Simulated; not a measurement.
Values are calculated unless marked as measured or tabulated.
Dispersion coefficients C6 (hartree bohr^6) between ground-configuration atoms and ions, from the Casimir-Polder integral (3/pi) of alpha_A(iw) alpha_B(iw). Level of theory: scalar-relativistic Kohn-Sham, PBE, spin-polarised, spherical densities, finite nucleus; open shells are filled with parallel spins first; Fermi nuclear charge, rms radius of each element as measured or else 0.836 A^(1/3) + 0.57 fm (a radial shooting solver on a logarithmic mesh with Libxc functionals). Response by self-consistent Sternheimer equations with the Hartree and adiabatic LDA kernel, the relativistic mass of each level held fixed and spin-orbit coupling left out. For heavy and open-shell atoms this level of theory can miss by tens of per cent.

\begin{tabular}{lrrrrrrrrr}
C6 & Ni & Cu+ & Zn2+ & Ga3+ & Ge4+ & As5+ & Se6+ & Br7+ & Kr8+ \\ \hline
Ni & 365.0 &  &  &  &  &  &  &  &  \\
Cu+ & 94.14 & 28.93 &  &  &  &  &  &  &  \\
Zn2+ & 42.71 & 14.85 & 8.231 &  &  &  &  &  &  \\
Ga3+ & 23.61 & 8.882 & 5.176 & 3.374 &  &  &  &  &  \\
Ge4+ & 14.71 & 5.838 & 3.521 & 2.356 & 1.679 &  &  &  &  \\
As5+ & 9.924 & 4.088 & 2.528 & 1.725 & 1.249 & 0.9419 &  &  &  \\
Se6+ & 7.073 & 2.996 & 1.888 & 1.308 & 0.9597 & 0.7315 & 0.5733 &  &  \\
Br7+ & 5.250 & 2.272 & 1.452 & 1.019 & 0.7555 & 0.5811 & 0.4590 & 0.3700 &  \\
Kr8+ & 4.018 & 1.768 & 1.144 & 0.8108 & 0.6064 & 0.4700 & 0.3738 & 0.3032 & 0.2497 \\
\end{tabular}

Static polarisabilities (bohr^3): Ni ([Ar] 3d8 4s2) 45.95, Cu+ ([Ar] 3d10) 8.481, Zn2+ ([Ar] 3d10) 3.052, Ga3+ ([Ar] 3d10) 1.507, Ge4+ ([Ar] 3d10) 0.8781, As5+ ([Ar] 3d10) 0.5668, Se6+ ([Ar] 3d10) 0.3916, Br7+ ([Ar] 3d10) 0.2840, Kr8+ ([Ar] 3d10) 0.2135. The combination rule 2 Ca Cb / ((alpha_b/alpha_a) Ca + (alpha_a/alpha_b) Cb) gives 8.502 for As5+-Ni, against 9.924 from the integral.

Run times: 9 timed runs behind this needed 0.54 to 3.3 s of wall time each (median 0.57 s), on one thread (processor not recorded).
